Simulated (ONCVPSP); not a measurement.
Logarithmic derivatives: radium (Ra), ONCV

| Item | Value |
| --- | --- |
| Element | Ra (Z = 88) |
| Generator | ONCVPSP 4.0.1 |
| Type | optimised norm-conserving Vanderbilt (ONCV) |
| Functional | LDA (Perdew-Wang 92) |
| Relativity | scalar-relativistic |
| Frozen core | [Xe] 4f14 5d10 |
| Valence charge | 10 |
| Reference configuration | 6s2 6p6 7s1 (charge +1) |
| Partial waves | 6s+7s: rc 2.70 bohr, ncon 4, nbas 8, qcut 3.9 1/bohr, 2 projectors; 6p: rc 3.15 bohr, ncon 4, nbas 8, qcut 4.3 1/bohr, 2 projectors, debl 0.6 Ha; d scattering state at 0.12 Ha: rc 2.50 bohr, ncon 4, nbas 7, qcut 3.8 1/bohr, 2 projectors, debl 2.4 Ha |
| Local potential | polynomial inside 1.65 bohr (lpopt 5, dvloc0 0 Ha) |
| Core correction | Teter function, fcfact 4, rcfact 1.6 |

In the p channel the program set the typed energies aside and used -0.822, 0.250 Ha. In the d channel the program set the typed energies aside and used 0.050, 2.450 Ha.

The phase is arctan(r·R′/R) of the radial function R(r), unwrapped; energies in Ha, scanned from -3 to 5 Ha. A pole is an energy at which the radial function vanishes at the test radius. The pseudo phase is shifted by a multiple of π to meet the all-electron one at the reference energy, and phase errors are pseudo minus all-electron; the curves can meet again beyond the range given. Levels narrower than the energy grid can be missing from the lists of poles. Where the grid stepped over a known ghost or core level, its pole and its step of π were put in at the level’s energy.

```json
{"channel": "s", "radius (bohr)": "2.75", "reference energy (Ha)": "-0.29", "poles, all-electron": "-1.35, 2.25", "poles, pseudo": "-1.35, -0.48, 2.25", "unbroken range about the reference energy with phases within 0.05 rad": "-0.5 to 3.6", "phase error 1 Ha above the reference energy (rad)": "+0.003"}
{"channel": "p", "radius (bohr)": "3.19", "reference energy (Ha)": "-0.82", "poles, all-electron": "-0.67, 1.92", "poles, pseudo": "-0.67, 1.63, 2.22", "unbroken range about the reference energy with phases within 0.05 rad": "below 1.6", "phase error 1 Ha above the reference energy (rad)": "-0.000"}
{"channel": "d", "radius (bohr)": "2.54", "reference energy (Ha)": "0.05", "poles, all-electron": "-2.74, 1.22", "poles, pseudo": "1.21, 4.38", "unbroken range about the reference energy with phases within 0.05 rad": "-2.6 to 3.0", "phase error 1 Ha above the reference energy (rad)": "-0.001"}
```

Note: ghosts flagged at negative energy: s at -13.1 eV; GHOST(+) flagged for p at 46.3 eV, d at 122.3 eV. A true bound ghost makes a file unfit for plane-wave use.

Phases in the d channel:

```csv
E (Ha),all-electron,pseudo
-2.98,1.330,-1.786
-2.76,-1.356,-1.798
-2.54,-1.785,-1.813
-2.32,-1.815,-1.830
-2.10,-1.840,-1.852
-1.88,-1.869,-1.879
-1.66,-1.905,-1.914
-1.44,-1.954,-1.962
-1.22,-2.023,-2.031
-1.00,-2.131,-2.140
-0.78,-2.321,-2.330
-0.56,-2.695,-2.705
-0.34,-3.359,-3.364
-0.12,-3.963,-3.963
0.10,-4.281,-4.281
0.32,-4.447,-4.447
0.54,-4.547,-4.548
0.76,-4.615,-4.616
0.98,-4.667,-4.668
1.20,-4.709,-4.710
1.42,-4.747,-4.748
1.64,-4.784,-4.785
1.86,-4.823,-4.824
2.08,-4.869,-4.870
2.30,-4.929,-4.929
2.52,-5.017,-5.017
2.74,-5.168,-5.172
2.96,-5.497,-5.528
3.18,-6.274,-6.422
3.40,-7.060,-7.201
3.62,-7.393,-7.498
3.84,-7.544,-7.640
4.06,-7.628,-7.731
4.28,-7.682,-7.812
4.50,-7.720,-7.919
4.72,-7.749,-8.245
4.94,-7.772,-10.286
```

Time and hardware: the ONCVPSP run behind this took 5.7 s on one thread (processor not recorded).
